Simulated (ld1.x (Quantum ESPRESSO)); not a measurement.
# Plane-wave convergence, TM potential for H (Z = 1)

* Element: H
* Generator: ld1.x (Quantum ESPRESSO) 7.5
* Type: norm-conserving Troullier–Martins (Kleinman–Bylander form)
* Functional: PBE
* Relativity: scalar-relativistic
* Frozen core: none
* Valence charge: 1
* Reference configuration: 1s1
* Partial waves: 1s (bound): rc 1.00 bohr
* Local potential: all-electron potential smoothed inside 0.85 bohr (lloc = -1)
* Core correction: none

The pseudo-atom Hamiltonian at the reference potential is diagonalised in spherical Bessel functions j_l(qr) that vanish at 20 bohr, with q² up to the cutoff. All-electron valence levels (Ry): 1s -0.4772.

**Question.** How do the lowest levels (Ry) of each channel move with the cutoff, and are there ghosts?

**Answer.**

```json
{"cutoff (Ry)": "8", "s #1": "-0.4185", "s #2": "0.0129", "p #1": "0.0295", "d #1": "0.0773", "d #2": "0.1847", "f #1": "0.1194", "f #2": "0.2591", "Σ f·Δε (mRy)": "58.7"}
{"cutoff (Ry)": "10", "s #1": "-0.4319", "s #2": "0.0122", "p #1": "0.0294", "d #1": "0.0773", "d #2": "0.1847", "f #1": "0.1194", "f #2": "0.2591", "Σ f·Δε (mRy)": "45.3"}
{"cutoff (Ry)": "15", "s #1": "-0.4506", "s #2": "0.0112", "p #1": "0.0294", "d #1": "0.0773", "d #2": "0.1847", "f #1": "0.1194", "f #2": "0.2591", "Σ f·Δε (mRy)": "26.6"}
{"cutoff (Ry)": "18", "s #1": "-0.4598", "s #2": "0.0108", "p #1": "0.0294", "d #1": "0.0773", "d #2": "0.1847", "f #1": "0.1194", "f #2": "0.2591", "Σ f·Δε (mRy)": "17.4"}
{"cutoff (Ry)": "21", "s #1": "-0.4643", "s #2": "0.0106", "p #1": "0.0294", "d #1": "0.0773", "d #2": "0.1847", "f #1": "0.1194", "f #2": "0.2591", "Σ f·Δε (mRy)": "12.9"}
{"cutoff (Ry)": "30", "s #1": "-0.4716", "s #2": "0.0102", "p #1": "0.0294", "d #1": "0.0773", "d #2": "0.1847", "f #1": "0.1194", "f #2": "0.2591", "Σ f·Δε (mRy)": "5.6"}
{"cutoff (Ry)": "35", "s #1": "-0.4740", "s #2": "0.0101", "p #1": "0.0294", "d #1": "0.0773", "d #2": "0.1847", "f #1": "0.1194", "f #2": "0.2591", "Σ f·Δε (mRy)": "3.2"}
{"cutoff (Ry)": "40", "s #1": "-0.4755", "s #2": "0.0100", "p #1": "0.0294", "d #1": "0.0773", "d #2": "0.1847", "f #1": "0.1194", "f #2": "0.2591", "Σ f·Δε (mRy)": "1.7"}
{"cutoff (Ry)": "45", "s #1": "-0.4761", "s #2": "0.0100", "p #1": "0.0294", "d #1": "0.0773", "d #2": "0.1847", "f #1": "0.1194", "f #2": "0.2591", "Σ f·Δε (mRy)": "1.1"}
{"cutoff (Ry)": "55", "s #1": "-0.4769", "s #2": "0.0099", "p #1": "0.0294", "d #1": "0.0773", "d #2": "0.1847", "f #1": "0.1194", "f #2": "0.2591", "Σ f·Δε (mRy)": "0.3"}
{"cutoff (Ry)": "60", "s #1": "-0.4770", "s #2": "0.0099", "p #1": "0.0294", "d #1": "0.0773", "d #2": "0.1847", "f #1": "0.1194", "f #2": "0.2591", "Σ f·Δε (mRy)": "0.2"}
{"cutoff (Ry)": "400", "s #1": "-0.4772", "s #2": "0.0099", "p #1": "0.0294", "d #1": "0.0773", "d #2": "0.1847", "f #1": "0.1194", "f #2": "0.2591", "Σ f·Δε (mRy)": "0.0"}
```

Result: no extra level below or beside the all-electron valence levels (s, p, d, f tested); 10 mRy is reached at 25 Ry and 1 mRy at 50 Ry.

The calculation behind this needed 0.31 s of wall time on one thread (processor not recorded).
